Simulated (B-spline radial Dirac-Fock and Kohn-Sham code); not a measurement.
Subshell photoionisation cross sections of Cm⁵⁺ against photon energy

System: the Cm⁵⁺ ion in the configuration 1s2 2s2 2p6 3s2 3p6 3d10 4s2 4p6 4d10 4f14 5s2 5p6 5d10 5f5 6s2 6p6.

Input of the calculation (task.json; shells as n, l, electrons):

```json
{"items": [{
  "Z": 96,
  "q": 5,
  "cfg": [[1, 0, 2], [2, 0, 2], [2, 1, 6], [3, 0, 2], [3, 1, 6], [3, 2, 10], [4, 0, 2], [4, 1, 6], [4, 2, 10], [4, 3, 14], [5, 0, 2], [5, 1, 6], [5, 2, 10], [5, 3, 5], [6, 0, 2], [6, 1, 6]],
  "A": 247,
  "rrms": 5.8153,
  "do": ["binding", "quiet", "photo", "scan"],
  "hv": [60, 66.2, 75.6, 100, 111.0, 199.0, 859.0, 3530.0, 8047.8, 8730.0, 10100.0, 15000, 30000, 80000, 100000, 200000]
}]}
```

Run with: `python xray_run.py task.json out`

Model: Dirac-Hartree-Slater photoionisation with all multipoles and Dirac-Fock thresholds. Program: a radial finite-basis atomic code. Values are in kb per electron; a dash marks an energy below the computed threshold. Values for outer subshells far above threshold carry numerical ripple of a few per cent.

```
hν (eV)    2p3/2     4p1/2     4d5/2     5f5/2        6s
   75.6        –         –         –      2730         –
    100        –         –         –      1540         –
    111        –         –         –      1060         –
    199        –         –         –      21.4      19.8
    859        –         –         –      19.7      3.10
   3530        –      5.62      9.29     0.563     0.343
 8047.8        –      1.71      1.17    0.0323    0.0838
   8730        –      1.49     0.928    0.0238    0.0723
  10100        –      1.14     0.607    0.0136    0.0550
  15000        –     0.529     0.180   0.00281    0.0261
  30000     1.46     0.117    0.0177  0.000149   0.00653
  80000   0.0760    0.0102  0.000493  1.90e-06  0.000770
 100000   0.0379   0.00564  0.000213  7.06e-07  0.000459
 200000  0.00435  0.000876  1.62e-05  3.51e-08  8.85e-05
```

At 200000 eV the multipoles beyond E1 give 53.2 % of 2p3/2, 46.6 % of 4p1/2, 73.2 % of 4d5/2, 87.0 % of 5f5/2, 28.0 % of 6s.
